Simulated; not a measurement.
One change: `NC(S)N[SiH3]` becomes `NC(S)C=O`.

PBE0-D4/def2-TZVP geometries, multiplicity 1. Each molecule was computed in one conformer, which needn't be the lowest.

```tsv
property	`NC(S)N[SiH3]`
size of the dipole moment (ωB97M-V/def2-TZVPP) / D	1.60
HOMO energy (PBE0/def2-TZVPP) / eV	-6.77
size of the dipole moment (B3LYP/def2-TZVPP) / D	1.63
size of the dipole moment (PBE/def2-TZVPP) / D	1.71
HOMO energy (PBE/def2-TZVPP) / eV	-5.50
LUMO energy (PBE0/def2-TZVPP) / eV	0.24
```

Q: Give the same properties after the change, and the shifts. (Estimate.)

A: The calculation gave: 
```
                                          property  `NC(S)C=O`  shift
size of the dipole moment (ωB97M-V/def2-TZVPP) / D        1.75   0.15
                HOMO energy (PBE0/def2-TZVPP) / eV       -7.23  -0.46
  size of the dipole moment (B3LYP/def2-TZVPP) / D        1.76   0.13
    size of the dipole moment (PBE/def2-TZVPP) / D        1.67  -0.04
                 HOMO energy (PBE/def2-TZVPP) / eV       -5.81  -0.31
                LUMO energy (PBE0/def2-TZVPP) / eV       -1.27  -1.51
```

With PBE0 the HOMO falls by 0.46 eV and the LUMO falls by 1.51 eV, so the gap narrows by about 1.05 eV. PBE moves the HOMO by -0.31 eV and ωB97M-V by -0.52 eV. Dipoles are sizes alone; their direction can turn.

B3LYP here is the variant with VWN-RPA as its local correlation; programs differ in this.

Positive LUMOs are unbound, so they and the gaps depend on the basis.

Wall times of runs on species here (10 to 13 atoms): PBE0-D4/def2-TZVPP single point (2 runs), 2.1 to 4.6 s each; wB97M-V/def2-TZVPP single point (2 runs), 6.5 to 17 s each; B97M-V/def2-TZVPP single point, 13 s; PBE0-D4/def2-TZVP relaxation (2 runs), 41 to 52 s each; PBE0-D4/def2-TZVP vibrational analysis, 4.2 min. They ran on 4 threads of AMD EPYC 7B13 or Arm Neoverse V1. The hosts were shared, so the times are rough. The program was a development build.
